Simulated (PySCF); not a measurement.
**Peak assignment**

Molfile (atoms numbered from 1):
```
C2H11N3Si3
     RDKit          3D

 19 19  0  0  0  0  0  0  0  0999 V2000
    3.4798   -0.0192   -0.9287 C   0  0  0  0  0  0  0  0  0  0  0  0
    2.4503    0.2472   -0.1159 C   0  0  0  0  0  0  0  0  0  0  0  0
    0.6820   -0.1539   -0.5576 Si  0  0  0  0  0  4  0  0  0  0  0  0
   -0.2517    1.3217   -0.5500 N   0  0  0  0  0  0  0  0  0  0  0  0
   -1.9716    1.4261   -0.3642 Si  0  0  0  0  0  4  0  0  0  0  0  0
   -2.4787   -0.1863    0.0462 N   0  0  0  0  0  0  0  0  0  0  0  0
   -1.6718   -1.3747    1.0289 Si  0  0  0  0  0  4  0  0  0  0  0  0
    0.0128   -1.2296    0.6422 N   0  0  0  0  0  0  0  0  0  0  0  0
    3.3309   -0.4982   -1.9041 H   0  0  0  0  0  0  0  0  0  0  0  0
    4.5161    0.2224   -0.6652 H   0  0  0  0  0  0  0  0  0  0  0  0
    2.6624    0.7270    0.8501 H   0  0  0  0  0  0  0  0  0  0  0  0
    0.6997   -0.7887   -1.9131 H   0  0  0  0  0  0  0  0  0  0  0  0
    0.2873    2.1815   -0.5915 H   0  0  0  0  0  0  0  0  0  0  0  0
   -2.2813    2.4655    0.6705 H   0  0  0  0  0  0  0  0  0  0  0  0
   -2.7284    1.8015   -1.6019 H   0  0  0  0  0  0  0  0  0  0  0  0
   -3.3334   -0.5038   -0.4000 H   0  0  0  0  0  0  0  0  0  0  0  0
   -1.8559   -1.1866    2.5045 H   0  0  0  0  0  0  0  0  0  0  0  0
   -2.2829   -2.6972    0.6777 H   0  0  0  0  0  0  0  0  0  0  0  0
    0.6845   -1.7495    1.1993 H   0  0  0  0  0  0  0  0  0  0  0  0
  1  2  2  0
  2  3  1  0
  3  4  1  0
  4  5  1  0
  5  6  1  0
  6  7  1  0
  7  8  1  0
  8  3  1  0
  1  9  1  0
  1 10  1  0
  2 11  1  0
  3 12  1  0
  4 13  1  0
  5 14  1  0
  5 15  1  0
  6 16  1  0
  7 17  1  0
  7 18  1  0
  8 19  1  0
M  END
```

All values are calculated (PySCF 2.14.0 with density-fitted response routines): PBE0-D3(BJ)/def2-SVP geometry, shielding tensors at PBE0/pcSseg-1 (GIAO). Non-relativistic, one averaged value for each set of equivalent atoms, one conformer, isolated molecule.

Referencing at the same level of theory: $^{13}$C and $^{1}$H against TMS.

Q: Assign these signals to the numbered atoms. $^{13}$C{$^{1}$H} NMR (computed): δ 146.9 (CH2), 145.8 (CH).

A: 
| δ (ppm) | atoms | environment | reason |
| --- | --- | --- | --- |
| 146.9 | C1 | terminal =CH2 carbon | as expected for a trigonal carbon in a double bond |
| 145.8 | C2 | alkene CH | the olefinic region |

C1 and C2 lie closer than the usual error of such a calculation, so a measured spectrum could show them in the other order.

Q: Assign these signals to the numbered atoms. $^{1}$H NMR (600 MHz, computed): δ 6.45 (m, 1H), 6.38 (m, 1H), 6.37 (m, 1H), 5.41 (m, 2H), 5.31 (m, 1H), 5.26 (m, 2H), 0.53 (br s, 1H), 0.04 (br s, 2H).

A: 
6.45 → H10, hydrogen on a terminal =CH2 carbon: olefinic region
6.38 → H9, hydrogen on a terminal =CH2 carbon
6.37 → H11, hydrogen on an alkene CH: attached to an sp2 carbon and in the plane of the double bond
5.41 → H14/H17, hydrogen on a silicon bonded to 2 N, in a 6-membered ring
5.31 → H12, hydrogen on a silicon bonded to C, 2 N, in a 6-membered ring
5.26 → H15/H18, hydrogen on a silicon bonded to 2 N, in a 6-membered ring
0.53 → H16, hydrogen on a nitrogen bonded to 2 Si, in a 6-membered ring: labile proton, position sensitive to the medium
0.04 → H13/H19, hydrogen on a nitrogen bonded to 2 Si, in a 6-membered ring

H10 and H9; H9 and H11; H14/H17 and H12; H12 and H15/H18 lie closer than the usual error of such a calculation, so a measured spectrum could show them in the other order.

The OH or NH signal is concentration- and solvent-dependent in practice; the value given is the gas-phase one. Shifts are as computed. Against solution values, carbons near 30 ppm lie about +2 ppm off and those near 130 ppm about +5 ppm. Of 1309 compounds with measured shifts, 239 miss one by over three times the rms of a fit or turn the order of signals round; such compounds aren't used in these exercises. No couplings were computed; multiplicities are counted from neighbouring protons, with m where these are inequivalent, close in shift, in a saturated or five-membered ring or joined by F or P, and br s for small geminal =CH2 splittings.

Timing: the PBE0/pcSseg-1 NMR shielding run behind this (19 atoms in its input) took 33 s of wall time on one thread of Arm Neoverse V2, with a peak memory of 1 GiB. The host was shared with other jobs.
